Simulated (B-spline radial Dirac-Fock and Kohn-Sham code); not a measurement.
Elastic scattering of 2.96 keV positrons by neutral copernicium

Calculated with a B-spline atomic structure program, using relativistic (Dirac) partial waves in the static field of the Dirac-Fock atom, without polarisation or absorption potentials.

```
θ (°)  dσ/dΩ (a₀²/sr)
    0             196
   10            10.3
   20            1.50
   30           0.497
   40           0.227
   50           0.123
   60          0.0754
   70          0.0500
   80          0.0353
   90          0.0262
  100          0.0203
  110          0.0164
  120          0.0137
  130          0.0118
  140          0.0105
  150         0.00959
  160         0.00900
  170         0.00867
  180         0.00856
```

The total elastic cross section is 6.52 a₀², the first transport cross section 0.425 a₀² and the second, weighted with (3/2) sin²θ, 0.822 a₀². The mean deflection is ⟨1 − cos θ⟩ = 0.0652, and 1.4 % of the collisions scatter beyond 90°.
